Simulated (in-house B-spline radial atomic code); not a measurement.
**Ionising No IV (No3+) with different functionals**

Computed with a radial B-spline atomic code at the basis-set limit: scalar-relativistic (spin-free X2C) Hamiltonian, Fermi nucleus of rms radius 5.89892 fm, spin-polarised at highest spin, spherical fractional occupations for the functionals, and exact exchange of hybrids averaged over the configuration. The ionisation energy is the difference of two self-consistent energies, [Rn] 5f13 → [Rn] 5f12, without Breit or QED terms; ε is the level of the shell that loses the electron (its least bound occupied spin orbital). There is no spin-orbit coupling in this Hamiltonian.

| method | rung | ΔSCF (eV) | -ε(5f) (eV) |
| --- | --- | --- | --- |
| PBE0 | global hybrid | 43.99 | 38.57 |
| B3LYP | global hybrid | 44.06 | 38.07 |
| TPSSh | global hybrid | 44.15 | 36.98 |
| BHandHLYP | global hybrid | 43.29 | 40.83 |
| r2SCAN0 | global hybrid | 43.99 | 38.60 |
| B97-1 | global hybrid | 44.01 | 38.11 |
| HSE06 | range-separated hybrid | 43.95 | 38.13 |
| wB97X | range-separated hybrid | 43.79 | 40.90 |
| CAM-B3LYP | range-separated hybrid | 43.93 | 39.97 |
| LC-wPBE | range-separated hybrid | 44.06 | 41.15 |

**Question.** Among the functionals, which spreads more, the ΔSCF values or the orbital energies?

**Answer.** The orbital energies: ΔSCF values span about 0.86 eV and the orbital energies 4.17 eV; here energy differences depend much less on the functional than eigenvalues do.

**Question.** How do they compare with the NIST value?

**Answer.** NIST lists 41.5 eV ± 0.4 (semi-empirical, ground level to ground level). Errors run from +1.79 to +2.65 eV. The correlated functionals all miss on the same side by more than they spread, so the cause is common to them (spin-orbit coupling, Breit-QED terms, multiplet and fine-structure energies, or a listed next ion that isn't the cheapest removal here) and closeness doesn't rank the functionals.

Time and hardware: 10 timed runs behind this needed 0.94 to 9 s of wall time each (median 1.3 s), on one thread (processor not recorded).
